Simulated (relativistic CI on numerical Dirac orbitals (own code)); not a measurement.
Judd-Ofelt analysis for Md5+

These numbers are calculated, not measured: Dirac-Coulomb-Breit CI, KLI orbitals optimised for each configuration, model QED, valence Slater integrals scaled by 0.85 (own radial code, finite nucleus).

Configuration 5f10 alone, in intermediate coupling. Take Ω₂ = 7.16, Ω₄ = 0.61, Ω₆ = 1.0 (10⁻²⁰ cm²) and refractive index n = 2.08 as given. A_ED = 64π⁴e²ν³ n(n² + 2)²/[27h(2J + 1)] Σ Ω_λ |U^λ|², in Gaussian units with ν in cm⁻¹, and A_MD is n³ times the free-ion magnetic-dipole rate; a dash marks a rate that is forbidden or under 2 % of the level's free-ion decay.

Emitting level 3F_4 at 22144 cm⁻¹ (radiative decay alone: multiphonon quenching in a host is left out, and the level can lie too high or too low):

| To | ν (cm⁻¹) | U² squared | U⁴ squared | U⁶ squared | Free-ion A(M1) (s⁻¹) |
| --- | --- | --- | --- | --- | --- |
| 5I_8 | 22144 | 0.0000 | 0.5463 | 0.4370 | - |
| 3G_5 | 8922 | 0.7009 | 0.0065 | 0.4679 | 0.082 |
| 5I_7 | 7531 | 0.0000 | 0.0575 | 0.0017 | - |
| 3D_2 | 6280 | 0.1326 | 0.5566 | 0.1104 | - |
| 5I_6 | 5006 | 0.0895 | 0.0515 | 0.0609 | - |

Give the rates, branching ratios and the radiative lifetime.

The rates are:

| To | λ (nm) | A_ED (s⁻¹) | A_MD (s⁻¹) | β (%) |
| --- | --- | --- | --- | --- |
| 5I_8 | 452 | 6220 | 0 | 65.8 |
| 3G_5 | 1121 | 2900 | 0.738 | 30.7 |
| 5I_7 | 1328 | 11.7 | 0 | 0.1 |
| 3D_2 | 1592 | 258 | 0 | 2.7 |
| 5I_6 | 1998 | 68.4 | 0 | 0.7 |

τ_rad = 1.06e-04 s. Computed level positions enter as ν³, so measured ones would change the rates. For the strongest line (452 nm) and an assumed effective width Δλ = 6.1 nm (300 cm⁻¹), the Füchtbauer-Ladenburg formula σ = λ⁴A/(8πcn²Δλ) gives a peak emission cross-section of 1.3 × 10⁻²⁰ cm². The line to 3G_5 has a large U² element and is therefore hypersensitive to the surroundings through Ω₂.

Cost: the calculation behind this took 0.47 s of wall time on one thread (processor not recorded).
